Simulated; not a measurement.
Problem. Valence configurations of Ac II (all share [Rn]). Calculated with a radial shooting solver on a logarithmic mesh with Libxc functionals: scalar-relativistic Kohn-Sham, PBE, spin-polarised, spherical densities, finite nucleus; open shells are filled with parallel spins first (spin-orbit coupling, left out, can overturn this in heavy ions); Fermi nuclear charge, rms radius 5.6697 fm. Order these by energy: 7s1 7p1; 5f0.5 7s1.5; 6d0.5 7s1.5; 5f1 7s1; 5f0.5 6d1 7s0.5; 6d1 7s1; 7s2; 6d2; 7s1.5 7p0.5; 5f0.5 6d0.5 7s1.

Solution. From the lowest, in eV above it: 7s2 0.000; 6d0.5 7s1.5 0.409; 6d1 7s1 0.598; 5f0.5 7s1.5 1.428; 7s1.5 7p0.5 1.725; 5f0.5 6d0.5 7s1 1.766; 6d2 1.870; 5f0.5 6d1 7s0.5 2.471; 5f1 7s1 3.157; 7s1 7p1 3.244. NIST lists [Rn] 7s2 as the ground configuration; this level of theory agrees among the configurations tried. The energies are those of spherical high-spin densities, not of single terms.

Time and hardware: 10 timed runs behind this took 0.32 to 0.39 s of wall time each (median 0.35 s), on one thread (processor not recorded).
